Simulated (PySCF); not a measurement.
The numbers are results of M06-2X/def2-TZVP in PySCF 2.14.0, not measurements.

```python
import json, numpy as np
from pyscf import gto, dft
from fastk import lowrank_exchange
atoms = """
C      1.466541     0.015937     0.205778
Ga    -0.472739    -0.130838    -0.067146
O     -1.649953     1.222988    -0.184461
O     -1.284997    -1.715530    -0.239948
H      1.953198     0.327912    -0.718297
H      1.875139    -0.948093     0.502050
H      1.697645     0.752619     0.973878
H     -1.308481     2.115052    -0.103335
H     -2.234238    -1.662547    -0.375586
"""
def scf(charge, spin, dm0=None):
    mol = gto.M(atom=atoms, basis='def2-tzvp', ecp={}, charge=charge, spin=spin, verbose=4, max_memory=5040)
    mf = dft.KS(mol, xc='m062x').density_fit(auxbasis="def2-universal-jkfit")
    mf.grids.level = 4
    mf.conv_tol = 1e-8
    mf.max_cycle = 60
    mf.kernel(dm0)
    if not mf.converged:
        mf = mf.newton().run(mf.mo_coeff, mf.mo_occ).undo_soscf()
    return mf
mf = scf(0, 0)
lowrank_exchange(mf)  # same exchange matrices as the stock routine, built faster for response steps
e, occ = np.ravel(mf.mo_energy), np.ravel(mf.mo_occ)
ev = 27.211386245988
occupied, empty = np.sort(e[occ > 0]) * ev, np.sort(e[occ == 0]) * ev
print("highest occupied levels (eV):", np.round(occupied[-6:], 3))
print("lowest empty levels (eV):", np.round(empty[:6], 3))
res = dict(converged=bool(mf.converged), energy=mf.e_tot, dispersion=float(mf.get_dispersion()) if mf.do_disp() else 0.0, nlc=bool(mf.do_nlc()), nao=mf.mol.nao, cycles=mf.cycles,
           occupied=occupied[-8:].tolist(), empty=empty[:8].tolist(), dipole=mf.dip_moment().tolist(), s2=float(mf.spin_square()[0]),
           mulliken=mf.mulliken_pop(verbose=3)[1].tolist(), meta_lowdin=mf.mulliken_meta(verbose=3)[1].tolist())
mf.grids = dft.gen_grid.Grids(mf.mol).set(level=2).build()  # coarser grid for the response steps
for singlet, n in ((True, 6), (False, 3)):
    td = mf.TDA(); td.singlet = singlet; td.nstates = n; td.conv_tol = 1e-4; td.kernel(); td.analyze(verbose=3)
    res["singlets" if singlet else "triplets"] = dict(e=(td.e * ev).tolist(), converged=np.ravel(td.converged).tolist(), f=td.oscillator_strength().tolist() if singlet else None)
dm = mf.make_rdm1()
res["vertical"] = []
for charge, spin in [(1, 1)]:
    ion = scf(charge, spin, np.array([dm / 2, dm / 2]) if dm.ndim == 2 else dm.sum(0))
    res["vertical"].append(dict(charge=charge, spin=spin, energy=ion.e_tot, converged=bool(ion.converged), s2=float(ion.spin_square()[0]), homo=float(np.ravel(ion.mo_energy)[np.ravel(ion.mo_occ) > 0].max() * ev)))
json.dump(res, open("result.json", "w"))
```

Output (fastk is a local helper that only speeds up exchange builds; the second block of atomic charges is the meta-Löwdin one):

```
nuclear repulsion = 286.574330066125
number of shells = 69
number of NR pGTOs = 278
number of NR cGTOs = 171
basis = def2-tzvp
ecp = {}

******** <class 'pyscf.df.df_jk.DFRKS'> ********
method = DFRKS
initial guess = minao
damping factor = 0
level_shift factor = 0
DIIS = <class 'pyscf.scf.diis.CDIIS'>
diis_start_cycle = 1
diis_space = 8
diis_damp = 0
SCF conv_tol = 1e-08
SCF conv_tol_grad = None
SCF max_cycles = 60
direct_scf = False
XC library pyscf.dft.libxc version 7.1.2
    S. Lehtola, C. Steigemann, M. J. T. Oliveira, and M. A. L. Marques,  SoftwareX 7, 1–5 (2018)
XC functionals = m062x
    Y. Zhao and D. G. Truhlar,  Theor. Chem. Acc. 120, 215 (2008)
    Y. Zhao and D. G. Truhlar,  Theor. Chem. Acc. 120, 215 (2008)
radial grids:
    Treutler-Ahlrichs [JCP 102, 346 (1995); DOI:10.1063/1.469408] (M4) radial grids

becke partition: Becke, JCP 88, 2547 (1988); DOI:10.1063/1.454033
grids dens level: 4
symmetrized grids: False
small_rho_cutoff = 0
Initial guess from minao.
tot grids = 194048
******** <class 'pyscf.df.df.DF'> ********
auxbasis = def2-universal-jkfit
init E= -2115.99842011229
  HOMO = -0.3618896480627  LUMO = -0.0575210821385355  gap/eV = 8.28229
cycle= 1 E= -2116.29865582069  delta_E= -0.3  |g|= 1.06  |ddm|= 2.21
  HOMO = -0.214828124270341  LUMO = 0.028760810283882  gap/eV = 6.62839
cycle= 2 E= -2116.12432088837  delta_E= 0.174  |g|=  1.5  |ddm|= 1.31
  HOMO = -0.357135945501921  LUMO = 0.0173994299832247  gap/eV = 10.19163
cycle= 3 E= -2116.49159482777  delta_E= -0.367  |g|= 0.0814  |ddm|= 0.793
  HOMO = -0.367217174075071  LUMO = 0.0163184722711004  gap/eV = 10.43654
cycle= 4 E= -2116.49269819192  delta_E= -0.0011  |g|= 0.0437  |ddm|= 0.0729
  HOMO = -0.364051387590643  LUMO = 0.017368427903391  gap/eV = 10.37896
cycle= 5 E= -2116.49305063901  delta_E= -0.000352  |g|= 0.00632  |ddm|= 0.0284
  HOMO = -0.363855870306234  LUMO = 0.0175999824528713  gap/eV = 10.37994
cycle= 6 E= -2116.49305710236  delta_E= -6.46e-06  |g|= 0.00229  |ddm|= 0.00623
  HOMO = -0.364188277690423  LUMO = 0.0174878826297333  gap/eV = 10.38594
cycle= 7 E= -2116.49305772986  delta_E= -6.27e-07  |g|= 0.000782  |ddm|= 0.00173
  HOMO = -0.364115371023384  LUMO = 0.0175081448532425  gap/eV = 10.38450
cycle= 8 E= -2116.49305785441  delta_E= -1.25e-07  |g|= 0.000219  |ddm|= 0.000582
  HOMO = -0.364115039447292  LUMO = 0.0175161801880625  gap/eV = 10.38471
cycle= 9 E= -2116.49305786282  delta_E= -8.41e-09  |g|= 0.000124  |ddm|= 0.000206
  HOMO = -0.364117420854699  LUMO = 0.0175165692704305  gap/eV = 10.38479
cycle= 10 E= -2116.49305786565  delta_E= -2.82e-09  |g|= 1.77e-05  |ddm|= 7.7e-05
  HOMO = -0.36411896067901  LUMO = 0.0175151547679153  gap/eV = 10.38479
Extra cycle  E= -2116.49305786571  delta_E= -6.46e-11  |g|= 1.47e-05  |ddm|= 2.48e-05
converged SCF energy = -2116.49305786571
highest occupied levels (eV): [-12.959 -12.041 -10.889 -10.841 -10.215  -9.908]
lowest empty levels (eV): [0.477 0.505 1.952 2.199 3.288 3.689]
Dipole moment(X, Y, Z, Debye):  1.51296,  1.70629,  0.26202
 ** Mulliken atomic charges  **
charge of    0C =     -0.70856
charge of    1Ga =      0.83152
charge of    2O =     -0.63200
charge of    3O =     -0.63275
charge of    4H =      0.16617
charge of    5H =      0.17251
charge of    6H =      0.16099
charge of    7H =      0.31640
charge of    8H =      0.32573
 ** Mulliken atomic charges  **
charge of    0C =     -0.59889
charge of    1Ga =      1.02088
charge of    2O =     -0.75896
charge of    3O =     -0.75152
charge of    4H =      0.13636
charge of    5H =      0.14055
charge of    6H =      0.13275
charge of    7H =      0.33811
charge of    8H =      0.34072
tot grids = 73776

******** <class 'pyscf.tdscf.rks.TDA'> for <class 'pyscf.df.df_jk.DFRKS'> ********
nstates = 6 singlet
deg_eia_thresh = 1.000e-03
wfnsym = None
conv_tol = 0.0001
eigh lindep = 1e-12
eigh level_shift = 0
eigh max_cycle = 100

Excitation energies (eV)
[7.12923224 7.16258322 7.46775116 7.65733419 7.77101059 7.9359927 ]

** Singlet excitation energies and oscillator strengths **
Excited State   1:      7.12923 eV    173.91 nm  f=0.0074
Excited State   2:      7.16258 eV    173.10 nm  f=0.0030
Excited State   3:      7.46775 eV    166.03 nm  f=0.1881
Excited State   4:      7.65733 eV    161.92 nm  f=0.0404
Excited State   5:      7.77101 eV    159.55 nm  f=0.0909
Excited State   6:      7.93599 eV    156.23 nm  f=0.0059

******** <class 'pyscf.tdscf.rks.TDA'> for <class 'pyscf.df.df_jk.DFRKS'> ********
nstates = 3 triplet
deg_eia_thresh = 1.000e-03
wfnsym = None
conv_tol = 0.0001
eigh lindep = 1e-12
eigh level_shift = 0
eigh max_cycle = 100

Excitation energies (eV)
[6.55965739 6.73219136 6.74713884]

** Triplet excitation energies and oscillator strengths **
Excited State   1:      6.55966 eV    189.01 nm  f=0.0000
Excited State   2:      6.73219 eV    184.17 nm  f=0.0000
Excited State   3:      6.74714 eV    183.76 nm  f=0.0000

nuclear repulsion = 286.574330066125
number of shells = 69
number of NR pGTOs = 278
number of NR cGTOs = 171
basis = def2-tzvp
ecp = {}

******** <class 'pyscf.df.df_jk.DFUKS'> ********
method = DFUKS
initial guess = minao
damping factor = 0
level_shift factor = 0
DIIS = <class 'pyscf.scf.diis.CDIIS'>
diis_start_cycle = 1
diis_space = 8
diis_damp = 0
SCF conv_tol = 1e-08
SCF conv_tol_grad = None
SCF max_cycles = 60
direct_scf = False
number electrons alpha = 29  beta = 28
XC library pyscf.dft.libxc version 7.1.2
    S. Lehtola, C. Steigemann, M. J. T. Oliveira, and M. A. L. Marques,  SoftwareX 7, 1–5 (2018)
XC functionals = m062x
    Y. Zhao and D. G. Truhlar,  Theor. Chem. Acc. 120, 215 (2008)
    Y. Zhao and D. G. Truhlar,  Theor. Chem. Acc. 120, 215 (2008)
radial grids:
    Treutler-Ahlrichs [JCP 102, 346 (1995); DOI:10.1063/1.469408] (M4) radial grids

becke partition: Becke, JCP 88, 2547 (1988); DOI:10.1063/1.454033
grids dens level: 4
symmetrized grids: False
small_rho_cutoff = 0
tot grids = 194048
******** <class 'pyscf.df.df.DF'> ********
auxbasis = def2-universal-jkfit
init E= -2116.49305786571
  alpha nocc = 29  HOMO = -0.364118821091281  LUMO = 0.0175156389818504
  beta  nocc = 28  HOMO = -0.375397169416926  LUMO = -0.364118821091281

WARN: HOMO -0.364118821091281 >= LUMO -0.364118821091281

cycle= 1 E= -2116.04050948983  delta_E= 0.453  |g|= 0.264  |ddm|= 0.498
  alpha nocc = 29  HOMO = -0.588516883299679  LUMO = -0.22986228455761
  beta  nocc = 28  HOMO = -0.587137857704998  LUMO = -0.541621748928875
  HOMO = -0.587137857705  LUMO = -0.541621748929  gap/eV = 1.23856
cycle= 2 E= -2116.05731695884  delta_E= -0.0168  |g|= 0.258  |ddm|= 0.415
  alpha nocc = 29  HOMO = -0.59668077738926  LUMO = -0.202699860263988
  beta  nocc = 28  HOMO = -0.594151516245697  LUMO = -0.470934947261512
  HOMO = -0.594151516246  LUMO = -0.470934947262  gap/eV = 3.35289
cycle= 3 E= -2116.08391119682  delta_E= -0.0266  |g|= 0.0592  |ddm|= 0.147
  alpha nocc = 29  HOMO = -0.578692448145806  LUMO = -0.194091295156744
  beta  nocc = 28  HOMO = -0.576443506468995  LUMO = -0.460318765088189
  HOMO = -0.576443506469  LUMO = -0.460318765088  gap/eV = 3.15992
cycle= 4 E= -2116.08489073999  delta_E= -0.00098  |g|= 0.0345  |ddm|= 0.0474
  alpha nocc = 29  HOMO = -0.581254935348371  LUMO = -0.191220215354811
  beta  nocc = 28  HOMO = -0.578725439220343  LUMO = -0.454499264345593
  HOMO = -0.57872543922  LUMO = -0.454499264346  gap/eV = 3.38037
cycle= 5 E= -2116.08555112233  delta_E= -0.00066  |g|= 0.0153  |ddm|= 0.0313
  alpha nocc = 29  HOMO = -0.582506142188103  LUMO = -0.191427386073917
  beta  nocc = 28  HOMO = -0.57997719585352  LUMO = -0.453325945762288
  HOMO = -0.579977195854  LUMO = -0.453325945762  gap/eV = 3.44636
cycle= 6 E= -2116.08570591085  delta_E= -0.000155  |g|= 0.00804  |ddm|= 0.0126
  alpha nocc = 29  HOMO = -0.580553632605815  LUMO = -0.191870308680155
  beta  nocc = 28  HOMO = -0.578091373842816  LUMO = -0.452747892500703
  HOMO = -0.578091373843  LUMO = -0.452747892501  gap/eV = 3.41077
cycle= 7 E= -2116.08581512682  delta_E= -0.000109  |g|= 0.00671  |ddm|= 0.0154
  alpha nocc = 29  HOMO = -0.579967382524173  LUMO = -0.191545442391652
  beta  nocc = 28  HOMO = -0.577635970353973  LUMO = -0.452492299838632
  HOMO = -0.577635970354  LUMO = -0.452492299839  gap/eV = 3.40533
cycle= 8 E= -2116.08588468352  delta_E= -6.96e-05  |g|= 0.0044  |ddm|= 0.0119
  alpha nocc = 29  HOMO = -0.578869333743322  LUMO = -0.19152374906238
  beta  nocc = 28  HOMO = -0.576818175711689  LUMO = -0.452338788036528
  HOMO = -0.576818175712  LUMO = -0.452338788037  gap/eV = 3.38726
cycle= 9 E= -2116.08594806879  delta_E= -6.34e-05  |g|= 0.00261  |ddm|= 0.016
  alpha nocc = 29  HOMO = -0.577849716625468  LUMO = -0.191389149205605
  beta  nocc = 28  HOMO = -0.576083985774716  LUMO = -0.452265879844767
  HOMO = -0.576083985775  LUMO = -0.452265879845  gap/eV = 3.36926
cycle= 10 E= -2116.08597755006  delta_E= -2.95e-05  |g|= 0.00131  |ddm|= 0.0129
  alpha nocc = 29  HOMO = -0.577125456801964  LUMO = -0.191333349190027
  beta  nocc = 28  HOMO = -0.575631029606863  LUMO = -0.452279352008517
  HOMO = -0.575631029607  LUMO = -0.452279352009  gap/eV = 3.35657
cycle= 11 E= -2116.0859877089  delta_E= -1.02e-05  |g|= 0.000283  |ddm|= 0.0103
  alpha nocc = 29  HOMO = -0.576985652133523  LUMO = -0.1912933103536
  beta  nocc = 28  HOMO = -0.575577493354923  LUMO = -0.452268024521757
  HOMO = -0.575577493355  LUMO = -0.452268024522  gap/eV = 3.35542
cycle= 12 E= -2116.08598851142  delta_E= -8.03e-07  |g|= 0.000207  |ddm|= 0.00233
  alpha nocc = 29  HOMO = -0.576929401198294  LUMO = -0.191315577494565
  beta  nocc = 28  HOMO = -0.575545533171429  LUMO = -0.452287869995722
  HOMO = -0.575545533171  LUMO = -0.452287869996  gap/eV = 3.35401
cycle= 13 E= -2116.08598865172  delta_E= -1.4e-07  |g|= 0.000105  |ddm|= 0.000651
  alpha nocc = 29  HOMO = -0.576839614598232  LUMO = -0.191311286960894
  beta  nocc = 28  HOMO = -0.575485723370064  LUMO = -0.452262631954476
  HOMO = -0.57548572337  LUMO = -0.452262631954  gap/eV = 3.35307
cycle= 14 E= -2116.0859887393  delta_E= -8.76e-08  |g|= 7.56e-05  |ddm|= 0.000964
  alpha nocc = 29  HOMO = -0.576858682377984  LUMO = -0.191320285037029
  beta  nocc = 28  HOMO = -0.575504508593594  LUMO = -0.452271158342171
  HOMO = -0.575504508594  LUMO = -0.452271158342  gap/eV = 3.35335
cycle= 15 E= -2116.0859887515  delta_E= -1.22e-08  |g|= 3.52e-05  |ddm|= 0.000263
  alpha nocc = 29  HOMO = -0.576835433736679  LUMO = -0.191318175229243
  beta  nocc = 28  HOMO = -0.575485574108119  LUMO = -0.45226903375567
  HOMO = -0.575485574108  LUMO = -0.452269033756  gap/eV = 3.35289
cycle= 16 E= -2116.08598875674  delta_E= -5.24e-09  |g|= 2.36e-05  |ddm|= 0.000272
  alpha nocc = 29  HOMO = -0.576840875932298  LUMO = -0.191318732865203
  beta  nocc = 28  HOMO = -0.575489658240867  LUMO = -0.452268868663737
  HOMO = -0.575489658241  LUMO = -0.452268868664  gap/eV = 3.35301
Extra cycle  E= -2116.08598875835  delta_E= -1.6e-09  |g|= 2.95e-05  |ddm|= 5.35e-05
converged SCF energy = -2116.08598875835  <S^2> = 0.77037271  2S+1 = 2.02027
```

Cost: around 11 core-minutes (rough).
